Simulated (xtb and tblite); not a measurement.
Relaxed torsion scan: C2H9BO3Si2, SMILES CC(=O)[SiH2][SiH2]B(O)O. Scanned: dihedral O3–C2–Si4–Si5 and dihedral C2–Si4–Si5–B6; all other coordinates were relaxed at GFN2-xTB. GFN2-xTB can order the conformers of Si and Ge chains otherwise than DFT does. Points at φ and −φ are mirror images. Heavy atoms are numbered in the order of the SMILES CC(=O)[SiH2][SiH2]B(O)O, hydrogens after them in the order of the atoms that carry them; the mirror image has the same energies with the sign of each dihedral reversed.

Level of theory: GFN2-xTB run with xtb and tblite.

Energy in kJ/mol above the lowest grid point; x is the dihedral O3–C2–Si4–Si5 (°), y the dihedral C2–Si4–Si5–B6 (°).

```
|998899988999|
|988899998999|
|997789998999|
|996457887899|
|884001577899|
|874100146899|
|976200026799|
|986410014789|
|987751004889|
|987887546999|
|998999877999|
|998999988899|
```
Scale: ten equal steps from 0.0 (start of '0') to 26.4 (end of '9'), in the order '0123456789'; x runs from -150 to 180, y from -150 (bottom) to 180 (top).

Values above 26 kJ/mol are shown as the top step.

**Question.** List the wells on the grid and the pass between the two lowest.

**Answer.** Points that lie below all their neighbours on the grid: x = -30, y = 60 (0.0 kJ/mol); x = 30, y = -60 (0.0 kJ/mol). The lowest path on the grid from the first to the second passes x = 0, y = 0 at 2.2 kJ/mol.
